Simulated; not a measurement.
The gradient vanishes at this geometry of [InI2]+ (point group C2v).

```xyz
3

In     0.1486    -0.9353    -1.1136
I     -0.1773     1.7619    -0.5439
I      0.0286    -0.8266     1.6575
```
Charge +1, spin multiplicity 3.

Q: A frequency calculation with PBE0/def2-TZVP with def2 ECPs, unrestricted follows. What does it show?

A: Minimum. Harmonic wavenumbers (cm⁻¹): 78, 139, 172. At this level the state lies 1.55 eV above the end found at multiplicity 1. At this point <S²> = 2.01.  Spin–orbit coupling is left out, which matters for heavy atoms.
